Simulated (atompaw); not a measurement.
**PBE PAW (atompaw) dataset for I, scalar-relativistic all-electron reference.**

atompaw 4.2.0.5 was run on this input:

```
I 53
GGA-PBE scalarrelativistic loggrid 1500 logderivrange -3 5 201
5 5 4 0 0 0
5 1 5
0 0 0
c
c
c
c
v
c
c
c
v
c
c
2
1.85 1.35 1.65 1.30
y
-0.35
n
y
1.5
n
y
-0.05
y
2.7
n
custom rrkj gramschmidtortho sinc
3 0.5 troulliermartins
1.85
1.85
1.85
1.65
1.85
1.60
PWSCFOUT
UPFDX 0.0125d0 UPFXMIN -7.d0 UPFZMESH 53.d0
END
```

Command:

```bash
atompaw < I.input > I.log
```

Resulting log (summary file):

```
Completed calculations for I (AE)

 Exchange-correlation type: GGA, Perdew-Burke-Ernzerhof

 Radial integration grid is logarithmic
 r0 =   1.6479931E-04 h =   8.7343635E-03   n =      1500 rmax =   8.0000000E+01

 Scalar relativistic calculation

 AEatom converged in  30 iterations
   nz     =  53.00
   delta  =       6.198433538597E-16

 All Electron Orbital energies:
  n  l      occupancy      energy
  1  0      2.0000000E+00 -2.4243583E+03
  2  0      2.0000000E+00 -3.7456922E+02
  3  0      2.0000000E+00 -7.5599779E+01
  4  0      2.0000000E+00 -1.3273472E+01
  5  0      2.0000000E+00 -1.2794262E+00
  2  1      6.0000000E+00 -3.3617964E+02
  3  1      6.0000000E+00 -6.3161017E+01
  4  1      6.0000000E+00 -9.3761699E+00
  5  1      5.0000000E+00 -5.2080791E-01
  3  2      1.0000000E+01 -4.4537716E+01
  4  2      1.0000000E+01 -3.6954194E+00

 Total energy
   Total                    :   -14232.79386197086205

 ---
 Completed calculations for I (SC)

 Exchange-correlation type: GGA, Perdew-Burke-Ernzerhof

 Radial integration grid is logarithmic
 r0 =   1.6479931E-04 h =   8.7343635E-03   n =      1500 rmax =   8.0000000E+01

 Scalar relativistic calculation

 SCatom converged in   2 iterations
   nz     =  53.00
   delta  =       9.209883167519E-17

 Valence Electron Orbital energies:
  n  l      occupancy      energy
   5  0      2.0000000E+00 -1.2794262E+00
   5  1      5.0000000E+00 -5.2080791E-01

 Total energy
   Total                    :   -14232.79386196791893
   Valence                  :     -378.79577086691035

 PAW parameters:
       lmax =            2
         rc =    1.8541551886067384
        irc =         1069
   rc_shape =    1.3538592840209394
    rc_vloc =    1.6551170906778561
    rc_core =    1.3073699680444666
   Vloc: Norm-conserving Troullier-Martins with l= 3;e=   5.0000E-01
   Projector type: RRKJ pseudization + Gram-Schmidt ortho.
   Sinc^2 compensation charge shape zeroed at   1.3539E+00

 Number of basis functions     6
 No.   n  nodes  l      Energy         Cp coeff         Occ
  1    5    4    0   -0.1279426E+01  0.1000000E+01  0.2000000E+01
  2  999    5    0   -0.3500000E+00  0.9468214E-03  0.0000000E+00
  3    5    3    1   -0.5208079E+00  0.1000000E+01  0.5000000E+01
  4  999    4    1    0.1500000E+01  0.9985121E-02  0.0000000E+00
  5  999    2    2   -0.5000000E-01  0.1000000E+01  0.0000000E+00
  6  999    3    2    0.2700000E+01  0.1110480E+00  0.0000000E+00

 Eigenvalues of overlap operator (in the basis of projectors):
    1        7.38640730E-02
    2        9.72378779E-01
    3        3.94105284E+00
    4        8.54169178E+00
    5        2.32617164E+02
    6        6.79422281E+03

 Orbital leakage outside PAW augmentation regions
   orb  is_core?  %out_of_sphere
   1 0    T           0.00
   2 0    T           0.00
   3 0    T           0.00
   4 0    T           0.07
   5 0    F          52.41
   2 1    T          -0.00
   3 1    T           0.00
   4 1    T           0.24
   5 1    F          73.78
   3 2    T           0.00
   4 2    T           2.03

 Summary of PAW energies
   Total valence energy     :   -378.79295933578510
   Smooth energy            :     62.35747315303248
   One center               :   -441.15043248881756
   Smooth kinetic           :      6.31557794502184
   Vloc energy              :     -2.61554930136681
   Smooth exch-corr         :    -27.45144038245092
   One-center xc            :   -334.56617605776580
```

Note: ghost states, extra bound levels that the all-electron valence spectrum of the same l lacks: s at -341.4 eV, p at -127.3 eV, d at -35.0 eV. A true bound ghost makes a file unfit for plane-wave use.

The run took about 5 s on one core of a shared server CPU.
